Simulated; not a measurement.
Species: Sg3+. Configuration: [Rn] 5f14 6d1 7s2 (not the ground configuration). Method: scalar-relativistic Kohn-Sham, r2SCAN, spin-polarised, spherical densities, finite nucleus; open shells are filled with parallel spins first (spin-orbit coupling, left out, can overturn this in heavy ions); meta-GGA in the generalised Kohn-Sham scheme; Fermi nuclear charge, rms radius 5.97 fm (estimated from 0.836 A^(1/3) + 0.57 fm); computed with a radial shooting solver on a logarithmic mesh with Libxc functionals.

Normalised radial functions P(r) = r R(r), r in bohr:

r	6p up	5f down
0.001898	0.0116	0.0000
0.002592	0.0185	0.0000
0.003542	0.0293	0.0000
0.0048	0.0452	0.0000
0.006557	0.0689	0.0001
0.008887	0.1005	0.0003
0.01214	0.1405	0.0008
0.01645	0.1804	0.0022
0.02248	0.2047	0.0063
0.03046	0.1839	0.0168
0.04162	0.0853	0.0434
0.0564	-0.0847	0.1008
0.07706	-0.2508	0.2145
0.1044	-0.2431	0.3877
0.1427	0.0326	0.5827
0.1949	0.3521	0.6511
0.2642	0.2648	0.4127
0.3609	-0.2697	-0.1847
0.4891	-0.5522	-0.8474
0.6682	-0.0567	-1.1865
0.9056	0.7229	-1.0512
1.237	1.0326	-0.6669
1.677	0.7552	-0.3169
2.291	0.3240	-0.1044
3.104	0.0828	-0.0238
4.241	0.0100	-0.0030
5.748	0.0005	-0.0002
7.852	0.0000	0.0000

6p up: eigenvalue -73.422 eV, 4 radial nodes at r = 0.0490, 0.139, 0.313, 0.683 bohr, <r> = 1.35 bohr, 90 % of the charge inside 1.93 bohr. 5f down: eigenvalue -62.821 eV, 1 radial node at r = 0.332 bohr, <r> = 0.854 bohr, 90 % of the charge inside 1.32 bohr.

Timing: the calculation behind this took 0.33 s (wall time) on one thread (processor not recorded).
